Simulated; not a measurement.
The numbers below are computed, except where a source is named.
Zn, configuration [Ar] 3d9 4s2 5s1 (not the ground configuration).

Code: a radial shooting solver on a logarithmic mesh with Libxc functionals. Model: scalar-relativistic Kohn-Sham, RPBE, spin-polarised, spherical densities, finite nucleus; open shells are filled with parallel spins first; Fermi nuclear charge, rms radius 3.9283 fm.

Energy parts (Ry):
| part | energy |
|---|---|
| total | -3591.38061 |
| kinetic | 3648.66139 |
| electron-nucleus | -8628.14344 |
| Hartree | 1530.60476 |
| exchange-correlation | -142.50331 |

Orbitals (lengths in bohr, moments of r in powers of bohr):
| orbital | occ. | eigenvalue (Ry) | <r^4> |
|---|---|---|---|
| 1s up | 1 | -701.1541 | 0.00002982 |
| 1s down | 1 | -701.1538 | 0.00002982 |
| 2s up | 1 | -86.17888 | 0.006326 |
| 2s down | 1 | -86.12972 | 0.006316 |
| 2p up | 3 | -74.80593 | 0.004694 |
| 2p down | 3 | -74.76937 | 0.004684 |
| 3s up | 1 | -10.49160 | 0.4541 |
| 3s down | 1 | -10.40052 | 0.4563 |
| 3p up | 3 | -7.10403 | 0.6072 |
| 3p down | 3 | -7.01420 | 0.6124 |
| 3d up | 5 | -1.65514 | 2.187 |
| 3d down | 4 | -1.56958 | 2.332 |
| 4s up | 1 | -0.86159 | 60.53 |
| 4s down | 1 | -0.84318 | 64.76 |
| 5s up | 1 | -0.13731 | 5048 |

The highest occupied level is 5s up at -1.868 eV. The density falls to 0.001 e/bohr^3 at r = 3.94 bohr. Summed over all electrons, <r^2> = 84.09 bohr^2, which gives a Langevin (diamagnetic) susceptibility term of -66.6 x 10^-6 cm^3/mol.

Run time: the run behind this took 0.34 s of wall time on one thread (processor not recorded).
